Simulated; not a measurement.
Values are calculated unless marked as measured or tabulated.
All-electron atom: Rf I in [Rn] 5f14 6d2 7s2. Code: a radial shooting solver on a logarithmic mesh with Libxc functionals. Model: scalar-relativistic Kohn-Sham, PBE, spin-unpolarised, spherical densities, finite nucleus; Fermi nuclear charge, rms radius 5.95 fm (estimated from 0.836 A^(1/3) + 0.57 fm).

Normalised radial functions P(r) = r R(r), r in bohr:

r,5p,6d
0.003051,0.0524,0.0002
0.00427,0.0856,0.0005
0.005975,0.1368,0.0012
0.008361,0.2112,0.0028
0.0117,0.3089,0.0064
0.01637,0.4146,0.0139
0.02291,0.4819,0.0287
0.03206,0.4248,0.0544
0.04486,0.1516,0.0904
0.06277,-0.3106,0.1226
0.08784,-0.6522,0.1145
0.1219,-0.3981,0.0291
0.1706,0.4676,-0.1130
0.2388,0.9217,-0.1697
0.3341,0.0221,-0.0128
0.4676,-1.3067,0.2230
0.6543,-1.4573,0.2153
0.9156,-0.6924,-0.1008
1.281,-0.1536,-0.4554
1.793,-0.0144,-0.6204
2.509,-0.0005,-0.5816
3.483,0.0000,-0.4382
4.873,0.0000,-0.2615
6.819,0.0000,-0.1203
9.543,0.0000,-0.0392
13.35,0.0000,-0.0079
18.69,0.0000,-0.0009

5p: eigenvalue -336.50 eV, 3 radial nodes at r = 0.0506, 0.144, 0.336 bohr, <r> = 0.600 bohr, 90 % of the charge inside 0.851 bohr. 6d: eigenvalue -2.150 eV, 3 radial nodes at r = 0.131, 0.340, 0.838 bohr, <r> = 2.85 bohr, 90 % of the charge inside 4.68 bohr.

Run time: the calculation behind this took 0.21 s on one thread (processor not recorded).
